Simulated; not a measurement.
Co(Cp)(CO)2 (C7H5CoO2), SMILES [O+]#[C-]->[Co+]<-[C-]#[O+].c1cc[cH-]c1 (of its parts, which are bonded in the computed structure), neutral, multiplicity 1. Atoms are numbered in the order given.

```xyz
15

Co     0.0609     0.0367     0.0710
C     -0.4101    -1.6564    -1.0296
C     -0.0462    -0.6180    -1.9240
C     -0.9358     0.4764    -1.6715
C     -1.9028     0.0805    -0.6786
C     -1.5669    -1.2280    -0.2680
H      0.0883    -2.6210    -0.9287
H      0.7781    -0.6301    -2.6359
H     -0.9050     1.4463    -2.1699
H     -2.7154     0.6958    -0.2939
H     -2.0735    -1.8159     0.4974
O      1.0919     2.6731     0.5801
C      0.6808     1.6108     0.3841
O      1.4239    -1.1483     2.3112
C      0.8769    -0.6678     1.4137
```
Charge 0, spin multiplicity 1.

Geometry optimised at r2SCAN-D4/def2-SVP. The spin state was assumed, not searched. The isomer is the one that the SMILES or the coordinates give; other isomers of the formula were not compared.

Two levels are set side by side: PBE-D3(BJ)/def2-SVP and r2SCAN-D4/def2-SVP. Each level has its own optimised geometry; the coordinates shown are those of the second. Differences are taken from unrounded values.

```json
[
 {"quantity": "mean bond length (Å)", "r2SCAN-D4": "1.515"},
 {"quantity": "bond Co1–C2 (Å)", "r2SCAN-D4": "2.074"},
 {"quantity": "bond Co1–C3 (Å)", "r2SCAN-D4": "2.102"},
 {"quantity": "bond Co1–C4 (Å)", "r2SCAN-D4": "2.055"},
 {"quantity": "bond Co1–C5 (Å)", "r2SCAN-D4": "2.102"},
 {"quantity": "bond Co1–C6 (Å)", "r2SCAN-D4": "2.089"},
 {"quantity": "bond Co1–C13 (Å)", "r2SCAN-D4": "1.721"},
 {"quantity": "bond Co1–C15 (Å)", "r2SCAN-D4": "1.722"},
 {"quantity": "bond C2–C3 (Å)", "r2SCAN-D4": "1.418"},
 {"quantity": "bond C2–C6 (Å)", "r2SCAN-D4": "1.450"},
 {"quantity": "bond C3–C4 (Å)", "r2SCAN-D4": "1.433"},
 {"quantity": "bond C4–C5 (Å)", "r2SCAN-D4": "1.441"},
 {"quantity": "bond C5–C6 (Å)", "r2SCAN-D4": "1.412"},
 {"quantity": "bond O12–C13 (Å)", "r2SCAN-D4": "1.156"},
 {"quantity": "bond O14–C15 (Å)", "r2SCAN-D4": "1.156"},
 {"quantity": "bond C2–H7 (Å)", "r2SCAN-D4": "1.090"},
 {"quantity": "bond C3–H8 (Å)", "r2SCAN-D4": "1.089"}
]
```

Question: What does PBE-D3(BJ) give, and how far is it from r2SCAN-D4? (The exact figures need the calculation; the answer reports its results.)

Answer: 
```csv
quantity,PBE-D3(BJ),PBE-D3(BJ) minus r2SCAN-D4
mean bond length (Å),1.523,0.008
bond Co1–C2 (Å),2.085,0.011
bond Co1–C3 (Å),2.114,0.012
bond Co1–C4 (Å),2.064,0.009
bond Co1–C5 (Å),2.115,0.013
bond Co1–C6 (Å),2.102,0.013
bond Co1–C13 (Å),1.726,0.006
bond Co1–C15 (Å),1.728,0.006
bond C2–C3 (Å),1.423,0.005
bond C2–C6 (Å),1.456,0.007
bond C3–C4 (Å),1.439,0.006
bond C4–C5 (Å),1.448,0.007
bond C5–C6 (Å),1.417,0.005
bond O12–C13 (Å),1.165,0.009
bond O14–C15 (Å),1.165,0.009
bond C2–H7 (Å),1.097,0.006
bond C3–H8 (Å),1.096,0.006
```

On these quantities the two levels nearly agree.
